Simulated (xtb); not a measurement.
xtb input (GFN2-xTB):

```bash
xtb mol.xyz --gfn 2 --ohess tight --chrg -1 --uhf 0
```
mol.xyz:
```
7

Si     2.31275529    -0.10507882     0.75386034
Si     0.14796535     0.00604070     0.01781955
Cl    -0.50744590    -0.86287935    -1.81532887
Cl    -1.23176243    -0.93011270     1.32687214
Cl    -0.61854900     1.98759484    -0.13677551
H      2.38249898    -1.62980542     0.43517959
H      2.82392141     0.37974995    -0.64500969
```

Output:

```
           -------------------------------------------------
          |                Calculation Setup                |
           -------------------------------------------------

           -------------------------------------------------
          |                 G F N 2 - x T B                 |
           -------------------------------------------------

        Reference                      10.1021/acs.jctc.8b01176
      * Hamiltonian:
        H0-scaling (s, p, d)           1.850000    2.230000    2.230000
        zeta-weighting                 0.500000
      * Dispersion:
        s8                             2.700000
        a1                             0.520000
        a2                             5.000000
        s9                             5.000000
      * Repulsion:
        kExp                           1.500000    1.000000
        rExp                           1.000000
      * Coulomb:
        alpha                          2.000000
        third order                    shell-resolved
        anisotropic                    true
        a3                             3.000000
        a5                             4.000000
        cn-shift                       1.200000
        cn-exp                         4.000000
        max-rad                        5.000000

          ...................................................
          :                      SETUP                      :
          :.................................................:
          :  # basis functions                  52          :
          :  # atomic orbitals                  47          :
          :  # shells                           17          :
          :  # electrons                        32          :
          :  max. iterations                   250          :
          :  Hamiltonian                  GFN2-xTB          :
          :  restarted?                      false          :
          :  GBSA solvation                  false          :
          :  PC potential                    false          :
          :  electronic temp.          300.0000000     K    :
          :  accuracy                    1.0000000          :
          :  -> integral cutoff          0.2500000E+02      :
          :  -> integral neglect         0.1000000E-07      :
          :  -> SCF convergence          0.1000000E-05 Eh   :
          :  -> wf. convergence          0.1000000E-03 e    :
          :  Broyden damping             0.4000000          :
          :  net charge                         -1          :
          :  unpaired electrons                  0          :
          ...................................................

 iter      E             dE          RMSdq      gap      omega  full diag
   1    -18.2421828 -0.182422E+02  0.113E+01    3.30       0.0  T
   2    -18.3329085 -0.907256E-01  0.106E+01    2.10       1.0  T
   3    -18.4426417 -0.109733E+00  0.621E+00    3.04       1.0  T
   4    -18.3913585  0.512832E-01  0.451E+00    2.17       1.0  T
   5    -18.4530638 -0.617053E-01  0.146E+00    2.71       1.0  T
   6    -18.4533207 -0.256930E-03  0.673E-01    2.77       1.0  T
[...]

     #   Z          #   Z                                           value/Å
     1  14 Si       2  14 Si                                      2.2381892 (max)
     2  14 Si       4  17 Cl                                      2.1141175
     2  14 Si       5  17 Cl                                      2.1141401
     1  14 Si       6   1 H                                       1.4958472
     1  14 Si       7   1 H                                       1.4958232 (min)

 * 3 distinct bonds (by element types)

   Z      Z             #   av. dist./Å        max./Å        min./Å
   1 H   14 Si          2     1.4958352     1.4958472     1.4958232
Molecule has the following symmetry elements: (sigma)
It seems to be the Cs point group
  14 Si  14 Si          1     2.2381892     2.2381892     2.2381892
  14 Si  17 Cl          2     2.1141288     2.1141401     2.1141175

           -------------------------------------------------
          |               Frequency Printout                |
           -------------------------------------------------
 projected vibrational frequencies (cm⁻¹)
eigval :       -0.00    -0.00    -0.00    -0.00     0.00     0.00
eigval :       88.16   100.42   136.22   149.84   168.22   179.22
eigval :      239.28   329.57   336.71   550.65   578.95   596.29
eigval :      912.71  1925.06  1927.18
 reduced masses (amu)
   1: 29.33   2: 29.79   3: 34.12   4: 34.24   5: 34.36   6: 32.83   7: 32.07   8: 27.36
   9: 31.41  10: 33.47  11:  8.33  12: 32.56  13: 31.48  14: 31.59  15: 30.71  16:  2.57
  17:  5.93  18: 25.70  19:  2.12  20:  2.00  21:  1.67
 IR intensities (km·mol⁻¹)
   1:  1.96   2:  1.72   3:  3.51   4:  4.15   5:  1.89   6:  5.01   7:  6.06   8:  2.77
   9:  2.27  10: 10.63  11:  0.03  12: 20.01  13: 82.82  14: 52.70  15: 76.30  16:  1.06
  17: 58.18  18:131.15  19:331.12  20:679.04  21:375.61
 Raman intensities (Ä⁴*amu⁻¹)
   1:  0.00   2:  0.00   3:  0.00   4:  0.00   5:  0.00   6:  0.00   7:  0.00   8:  0.00
   9:  0.00  10:  0.00  11:  0.00  12:  0.00  13:  0.00  14:  0.00  15:  0.00  16:  0.00
  17:  0.00  18:  0.00  19:  0.00  20:  0.00  21:  0.00
 output can be read by thermo (or use thermo option).
 writing <g98.out> molden fake output.
 recommended (thermochemical) frequency scaling factor: 1.0
           -------------------------------------------------
          |             Thermodynamic Functions             |
           -------------------------------------------------

cs  symmetry found (for desy threshold:  0.10E+00) used in thermo

          ...................................................
          :                      SETUP                      :
          :.................................................:
          :  # frequencies                          15      :
          :  # imaginary freq.                       0      :
          :  linear?                             false      :
          :  only rotor calc.                    false      :
          :  symmetry                               cs      :
          :  rotational number                       1      :
          :  scaling factor                  1.0000000      :
          :  rotor cutoff                   50.0000000 cm⁻¹ :
          :  imag. cutoff                  -20.0000000 cm⁻¹ :
          :.................................................:

    mode    ω/cm⁻¹     T·S(HO)/kcal·mol⁻¹    T·S(FR)/kcal·mol⁻¹   T·S(vib)
   ------------------------------------------------------------------------
       1     88.16    -1.10327 ( 90.63%)    -0.88839 (  9.37%)    -1.08313
       2    100.42    -1.02746 ( 94.21%)    -0.84985 (  5.79%)    -1.01717
       3    136.22    -0.85162 ( 98.22%)    -0.75956 (  1.78%)    -0.84998
       4    149.84    -0.79735 ( 98.78%)    -0.73134 (  1.22%)    -0.79654
       5    168.22    -0.73203 ( 99.23%)    -0.69706 (  0.77%)    -0.73176
       6    179.22    -0.69663 ( 99.40%)    -0.67830 (  0.60%)    -0.69652
       7    239.28    -0.53911 ( 99.81%)    -0.59269 (  0.19%)    -0.53921
   ------------------------------------------------------------------------

   temp. (K)  partition function   enthalpy   heat capacity  entropy
                                   cal/mol     cal/K/mol   cal/K/mol   J/K/mol
 298.15  VIB   264.                 3669.465     20.057     23.280
         ROT  0.641E+06              888.752      2.981     29.552
         INT  0.169E+09             4558.217     23.038     52.832
         TR   0.204E+28             1481.254      4.968     41.184
         TOT                        6039.4710    28.0060    94.0158   393.3621

       T/K    H(0)-H(T)+PV         H(T)/Eh          T*S/Eh         G(T)/Eh
   ------------------------------------------------------------------------
    298.15    0.962451E-02    0.283476E-01    0.446699E-01   -0.163223E-01
Note: The following floating-point exceptions are signalling: IEEE_UNDERFLOW_FLAG IEEE_DENORMAL
normal termination of xtb
   ------------------------------------------------------------------------

         :::::::::::::::::::::::::::::::::::::::::::::::::::::
         ::                  THERMODYNAMIC                  ::
         :::::::::::::::::::::::::::::::::::::::::::::::::::::
         :: total free energy         -18.458168913436 Eh   ::
         ::.................................................::
         :: total energy              -18.441846578063 Eh   ::
         :: zero point energy           0.018723099820 Eh   ::
         :: G(RRHO) w/o ZPVE           -0.035045435193 Eh   ::
         :: G(RRHO) contrib.           -0.016322335373 Eh   ::
         :::::::::::::::::::::::::::::::::::::::::::::::::::::

optimized geometry written to: xtbopt.xyz

           -------------------------------------------------
          | TOTAL ENERGY              -18.441846578063 Eh   |
          | TOTAL ENTHALPY            -18.413498968642 Eh   |
          | TOTAL FREE ENERGY         -18.458168913436 Eh   |
          | GRADIENT NORM               0.000045165373 Eh/α |
          | HOMO-LUMO GAP               2.619767713013 eV   |
           -------------------------------------------------

------------------------------------------------------------------------
------------------------------------------------------------------------
 total:
 SCF:
 ANC optimizer:
 analytical hessian:
```
